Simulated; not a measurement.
Mo17+, 25 electrons, occupied as [Ne] 3s1.75 3p6 3d7 4d0.25 (fractional occupations, a model configuration).

Calculated with a radial shooting solver on a logarithmic mesh with Libxc functionals: Dirac Kohn-Sham, PBE, spin-unpolarised, spherical densities, finite nucleus; open shells are shared between the two j in proportion to 2j + 1; Fermi nuclear charge, rms radius 4.4091 fm.

Energy parts (hartree):
total: -3909.47768
kinetic: 4058.31283
electron-nucleus: -8975.90751
Hartree: 1114.96307
exchange-correlation: -106.84607

Orbitals (lengths in bohr, moments of r in powers of bohr; r(90%) holds 90 % of the orbital's charge):
orbital  occ.  eigenvalue (hartree)  r(90%)     <r^2>  small-component weight
1s1/2       2             -747.2067  0.0630  0.001669                2.35e-02
2s1/2       2             -121.5796   0.237   0.02764                4.83e-03
2p1/2       2             -113.4368   0.213   0.02086                4.83e-03
2p3/2       4             -109.5029   0.219   0.02220                4.68e-03
3s1/2    1.75             -34.35997   0.604    0.1937                1.41e-03
3p1/2       2             -31.28396   0.603    0.1877                1.36e-03
3p3/2       4             -30.56162   0.616    0.1959                1.32e-03
3d3/2     2.8             -25.27340   0.593    0.1689                1.22e-03
3d5/2     4.2             -25.12758   0.597    0.1712                1.21e-03
4d3/2     0.1             -11.99182    1.35    0.9791                4.43e-04
4d5/2    0.15             -11.95202    1.35    0.9865                4.40e-04

The highest occupied level is 4d5/2 at -325.23 eV. Summed over all electrons, <r^2> = 3.125 bohr^2, which gives a Langevin (diamagnetic) susceptibility term of -2.47 x 10^-6 cm^3/mol.

The run behind this took 0.12 s of wall time on one thread (processor not recorded).
